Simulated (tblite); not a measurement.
Record of a relaxation.

C3H10AlN3.
Numbering: `[CH3:1][NH:2][Al:3]1[NH:4][CH2:5][CH2:6][NH:7]1` (hydrogens: H8, H9, H10 on C1; H11 on N2; H12 on N4; H13, H14 on C5; H15, H16 on C6; H17 on N7)

Computed with GFN2-xTB (tblite), gas phase: L-BFGS steps from a force-field or distance-geometry start until the largest atomic force falls under 0.01 eV/Å. 6 of its 134 geometries are shown.

Step 0: E = -580.2279 eV, largest atomic force 4.303 eV/Å
```
atom  x, y, z in Å  |  force x, y, z in eV/Å
C1      3.097   -0.129    0.542   -0.143   0.282  -0.185
N2      2.031   -1.011    0.052   -1.258   0.069   0.322
Al3     0.384   -0.338    0.710   -0.955  -0.398  -1.672
N4     -1.260   -1.336    0.654    2.672  -1.276  -0.529
C5     -2.230   -0.360    0.371   -3.161  -2.803  -0.818
C6     -1.828    1.019    0.454   -0.777   4.174   0.079
N7     -0.466    1.322    0.196    2.355  -0.779   0.401
H8      3.300   -0.329    1.619   -0.175   0.109  -0.764
H9      2.726    0.897    0.406    0.707   0.253   0.363
H10     4.002   -0.268   -0.056    0.041   0.002   0.240
H11     1.975   -0.982   -0.983    0.287  -0.038   0.732
H12    -1.191   -1.979   -0.177    0.119   0.501   1.304
H13    -2.677   -0.588   -0.629    0.178   0.316   0.258
H14    -3.077   -0.526    1.072    0.030   0.121  -0.055
H15    -2.124    1.443    1.455    0.549  -0.321  -0.463
H16    -2.433    1.609   -0.270   -0.046  -0.112   0.262
H17    -0.236    1.568   -0.778   -0.423  -0.100   0.525
```

Step 27: E = -581.7663 eV, largest atomic force 0.256 eV/Å
```
atom  x, y, z in Å  |  force x, y, z in eV/Å
C1      3.196   -0.059    0.533   -0.045   0.066  -0.034
N2      2.037   -0.733   -0.072    0.066  -0.050  -0.040
Al3     0.284   -0.385    0.020    0.111   0.080   0.013
N4     -1.216   -1.302    0.330    0.028  -0.198   0.011
C5     -2.370   -0.410    0.249    0.052  -0.074   0.027
C6     -1.902    1.048    0.430   -0.024   0.002  -0.023
N7     -0.544    1.186   -0.075    0.032   0.253  -0.026
H8      3.306   -0.284    1.601   -0.071  -0.191  -0.082
H9      3.099    1.025    0.464   -0.096   0.056  -0.076
H10     4.122   -0.339    0.027   -0.062  -0.040   0.005
H11     2.342   -1.468   -0.705   -0.062   0.056   0.213
H12    -1.475   -2.261    0.524   -0.038   0.096  -0.052
H13    -2.889   -0.489   -0.715    0.120  -0.111  -0.126
H14    -3.107   -0.658    1.018   -0.030   0.029   0.129
H15    -1.970    1.303    1.496    0.147   0.005   0.072
H16    -2.587    1.718   -0.095   -0.099   0.036  -0.117
H17    -0.332    2.120   -0.392   -0.029  -0.016   0.106
```

Step 53: E = -581.8691 eV, largest atomic force 0.118 eV/Å
```
atom  x, y, z in Å  |  force x, y, z in eV/Å
C1      3.169   -0.070    0.473    0.005  -0.003   0.005
N2      2.025   -0.739   -0.141   -0.008   0.040   0.106
Al3     0.304   -0.287   -0.001    0.015   0.020  -0.002
N4     -1.141   -1.267    0.360    0.050   0.038   0.012
C5     -2.317   -0.415    0.237   -0.016  -0.029  -0.012
C6     -1.913    1.065    0.414   -0.068  -0.021   0.014
N7     -0.551    1.276   -0.073   -0.072  -0.041  -0.014
H8      3.361   -0.442    1.488    0.074   0.043  -0.081
H9      2.964    1.000    0.539   -0.003  -0.093  -0.008
H10     4.076   -0.213   -0.127   -0.092   0.026   0.032
H11     2.252   -1.709   -0.332   -0.020   0.005  -0.013
H12    -1.388   -2.236    0.480   -0.006  -0.054  -0.006
H13    -2.784   -0.539   -0.751   -0.009   0.022   0.003
H14    -3.070   -0.678    0.993    0.016   0.052  -0.013
H15    -1.990    1.328    1.479    0.029  -0.038  -0.012
H16    -2.634    1.690   -0.126    0.048   0.007  -0.028
H17    -0.371    2.247   -0.272    0.057   0.025   0.018
```

Step 80: E = -581.9096 eV, largest atomic force 0.040 eV/Å
```
atom  x, y, z in Å  |  force x, y, z in eV/Å
C1      3.219   -0.047    0.421   -0.014  -0.007   0.009
N2      2.000   -0.805    0.181    0.003  -0.028  -0.028
Al3     0.293   -0.312    0.143   -0.004  -0.001   0.012
N4     -1.190   -1.279    0.358   -0.009  -0.014  -0.008
C5     -2.346   -0.408    0.184    0.001  -0.004  -0.002
C6     -1.931    1.067    0.376   -0.002  -0.006   0.002
N7     -0.540    1.254   -0.026    0.011   0.021   0.018
H8      3.797   -0.482    1.244    0.017   0.024  -0.008
H9      2.954    0.973    0.693   -0.006   0.005  -0.019
H10     3.860   -0.010   -0.468   -0.005  -0.017   0.015
H11     2.221   -1.774   -0.023   -0.014   0.016  -0.002
H12    -1.454   -2.252    0.383    0.011   0.012   0.016
H13    -2.784   -0.528   -0.816    0.023  -0.004  -0.010
H14    -3.128   -0.649    0.916   -0.015   0.000  -0.008
H15    -2.072    1.333    1.433    0.003   0.009   0.009
H16    -2.601    1.703   -0.215    0.011  -0.001  -0.015
H17    -0.305    2.228   -0.145   -0.011  -0.006   0.019
```

Step 106: E = -581.9213 eV, largest atomic force 0.020 eV/Å
```
atom  x, y, z in Å  |  force x, y, z in eV/Å
C1      3.203   -0.038    0.341    0.004   0.001   0.006
N2      1.996   -0.839    0.218   -0.005  -0.006   0.001
Al3     0.293   -0.331    0.271   -0.001   0.001  -0.003
N4     -1.204   -1.281    0.441    0.001  -0.009  -0.003
C5     -2.327   -0.405    0.126   -0.004   0.000   0.001
C6     -1.938    1.067    0.378    0.002   0.000   0.000
N7     -0.510    1.254    0.137    0.001   0.009  -0.003
H8      3.829   -0.382    1.172   -0.001   0.010   0.003
H9      2.920    0.997    0.531    0.010  -0.008  -0.016
H10     3.806   -0.069   -0.574    0.000   0.005   0.001
H11     2.224   -1.812    0.049   -0.008   0.000   0.010
H12    -1.481   -2.249    0.498    0.001   0.007  -0.006
H13    -2.627   -0.516   -0.925    0.001   0.005  -0.002
H14    -3.200   -0.649    0.745   -0.004  -0.006   0.006
H15    -2.197    1.330    1.413    0.003  -0.006  -0.003
H16    -2.535    1.705   -0.286    0.006   0.004   0.008
H17    -0.257    2.231    0.107   -0.006  -0.008   0.001
```

Step 133: E = -581.9257 eV, largest atomic force 0.009 eV/Å
```
atom  x, y, z in Å  |  force x, y, z in eV/Å
C1      3.207   -0.035    0.293   -0.005  -0.003   0.001
N2      1.994   -0.837    0.286    0.001   0.009   0.002
Al3     0.291   -0.328    0.284    0.001  -0.003   0.004
N4     -1.208   -1.287    0.389    0.007   0.005   0.000
C5     -2.327   -0.399    0.094    0.000   0.001   0.000
C6     -1.939    1.059    0.416   -0.001   0.000  -0.002
N7     -0.513    1.259    0.171    0.002  -0.007   0.001
H8      3.814   -0.229    1.184   -0.003   0.004  -0.007
H9      2.931    1.019    0.290   -0.001  -0.007   0.001
H10     3.825   -0.230   -0.591    0.003   0.001   0.004
H11     2.213   -1.826    0.284    0.004  -0.005  -0.001
H12    -1.482   -2.257    0.387   -0.002  -0.001  -0.002
H13    -2.610   -0.462   -0.966   -0.004   0.002  -0.001
H14    -3.209   -0.669    0.688    0.001   0.000   0.003
H15    -2.188    1.265    1.467    0.001   0.000  -0.001
H16    -2.542    1.731   -0.206   -0.002   0.001  -0.003
H17    -0.263    2.237    0.170   -0.003   0.003   0.002
```

Question: Summarise the path.

Answer: The energy falls by 163.81 kJ/mol from step 0 to step 133; nine tenths of that is first reached at step 26. It rises by more than 0.2 meV at steps 17 and 34. The largest force goes from 4.303 to 0.009 eV/Å. Among the bonds Al3–N7 changes most, from 1.935 to 1.783 Å; the atoms move by 0.593 Å rms after alignment.

Question: Follow the three bonds and two angles with the largest change from start to end.

Answer: 
```tsv
step	E above end (kJ/mol)	largest force (eV/Å)	Al3–N7 (Å)	Al3–N4 (Å)	N2–Al3 (Å)	Al3–N4–H12 (°)	Al3–N7–H17 (°)
0	163.81	4.303	1.935	1.924	1.897	106.4	111.0
6	70.52	0.474	1.812	1.797	1.781	106.5	109.8
12	46.48	0.592	1.800	1.795	1.772	126.2	120.1
17	34.92	2.339	1.794	1.785	1.799	141.5	130.0
23	18.67	0.218	1.784	1.793	1.782	141.3	135.5
29	13.88	0.160	1.782	1.791	1.791	138.5	137.8
35	9.73	0.304	1.784	1.782	1.783	136.8	136.3
40	7.92	0.115	1.785	1.782	1.775	138.9	138.1
46	6.70	0.137	1.777	1.786	1.781	139.0	138.2
52	5.64	0.130	1.783	1.782	1.784	138.4	140.0
58	3.92	0.125	1.780	1.779	1.777	137.9	139.0
64	2.63	0.116	1.782	1.780	1.778	137.8	140.2
69	2.09	0.063	1.783	1.781	1.777	138.3	140.0
75	1.72	0.054	1.782	1.780	1.776	138.3	139.2
81	1.54	0.042	1.782	1.782	1.778	138.1	138.7
87	1.27	0.075	1.782	1.785	1.779	137.7	138.8
93	0.81	0.079	1.783	1.784	1.778	138.1	138.4
98	0.55	0.054	1.783	1.783	1.778	138.5	138.2
104	0.44	0.023	1.783	1.781	1.777	138.4	138.5
110	0.41	0.018	1.782	1.781	1.777	138.6	138.9
116	0.32	0.039	1.781	1.781	1.776	138.6	138.4
121	0.18	0.042	1.782	1.780	1.776	139.1	138.5
127	0.05	0.030	1.782	1.781	1.776	138.6	138.5
133	0.00	0.009	1.783	1.782	1.777	138.3	138.7
```

The cost below is that of the whole relaxation. The run took 0.9 s on one thread, Arm Neoverse V1 (aarch64), shared host with 32 logical CPUs at a one-minute load of 3.3.
